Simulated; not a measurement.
CH3BrClInO, SMILES `C[O][In]([Cl])[Br]`. Charge 0, multiplicity 1. In: def2 effective core potential. The geometry is a stationary point of PBE0-D4/def2-TZVP. It is one conformer, not always the lowest.

```xyz
8

C     1.085    0.819   -0.297
O     0.737   -0.327    0.449
In   -1.080   -1.056    0.459
Cl   -1.501   -2.981    1.634
Br   -2.836    0.137   -0.754
H     1.697    1.474    0.330
H     1.675    0.534   -1.175
H     0.221    1.399   -0.645
```

(1) What is the dipole moment at r2SCAN/def2-TZVPP? (Best estimate.)

(2) And with PBE, B3LYP, ωB97M-V? (Estimate.)

(3) Give the Mulliken charges with r2SCAN, ωB97M-V, B3LYP in def2-TZVPP. (Estimate.)

## Answers

(1) Computed: 1.58 D, with components (0.72, 1.21, -0.72) D in this frame, pointing from negative to positive charge.

(2) The program gave: PBE 1.56 D, B3LYP 1.53 D, ωB97M-V 1.44 D.

(3) The calculation gave: 
```
atom  r2SCAN  ωB97M-V  B3LYP
  C1    0.03    -0.15  -0.10
  O2   -0.48    -0.48  -0.48
 In3    0.93     0.90   0.93
 Cl4   -0.34    -0.30  -0.33
 Br5   -0.31    -0.29  -0.31
  H6    0.06     0.11   0.10
  H7    0.05     0.11   0.10
  H8    0.06     0.10   0.09
```

B3LYP here is the variant with VWN-RPA as its local correlation; programs differ in this.

Wall times of runs on this molecule (8 atoms): PBE0-D4/def2-TZVPP single point, 8 s on 2 threads; PBE0-D4/def2-TZVP vibrational analysis, 2.2 min on one NVIDIA H100 GPU, with 2 threads. The processor was AMD EPYC 7R13. The hosts and some GPUs were shared, and the program was a development build.
